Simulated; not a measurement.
Bk II, configuration [Rn] 5f9 7s1. Calculated with a radial shooting solver on a logarithmic mesh with Libxc functionals: Dirac Kohn-Sham, PBE, spin-unpolarised, spherical densities, point nucleus; open shells are shared between the two j in proportion to 2j + 1.

Radial electron density D(r) = 4 pi r^2 rho(r):

```
   r/bohr * D(r) (the largest magnitude, 190, reaches the edge; | marks zero)
 0.001571 |              *
 0.001843 |                 *
 0.002163 |                    *
 0.002538 |                        *
 0.002979 |                            *
 0.003496 |                                *
 0.004102 |                                   *
 0.004775 |                                       *
 0.005604 |                                         *
 0.006576 |                                           *
 0.007717 |                                            *
 0.009056 |                                            *
  0.01063 |                                          *
  0.01247 |                                        *
  0.01464 |                                       *
  0.01718 |                                      *
  0.01999 |                                       *
  0.02346 |                                           *
  0.02754 |                                               *
  0.03231 |                                                    *
  0.03792 |                                                      *
   0.0445 |                                                     *
  0.05222 |                                                 *
  0.06128 |                                             *
  0.07191 |                                            *
  0.08372 |                                               *
  0.09825 |                                                    *
   0.1153 |                                                     *
   0.1353 |                                               *
   0.1588 |                                       *
   0.1863 |                                  *
   0.2187 |                                   *
   0.2566 |                                       *
   0.3011 |                                     *
   0.3505 |                             *
   0.4114 |                   *
   0.4827 |              *
   0.5665 |             *
   0.6648 |            *
   0.7801 |          *
   0.9155 |       *
    1.074 |     *
    1.261 |    *
    1.468 |   *
    1.722 | *
    2.021 |*
    2.372 |*
    2.784 *
    3.267 *
    3.833 *
    4.498 *
    5.279 *
    6.146 *
    7.212 *
    8.463 *
    9.932 *
```

D(r) has 4 maxima, at r = 0.00790, 0.0388, 0.109, 0.267 bohr, and minima at 0.0168, 0.0685, 0.192 bohr, inside which lie 2.11, 10.83, 30.24 electrons.

Time and hardware: the calculation behind this needed 0.24 s on one thread (processor not recorded).
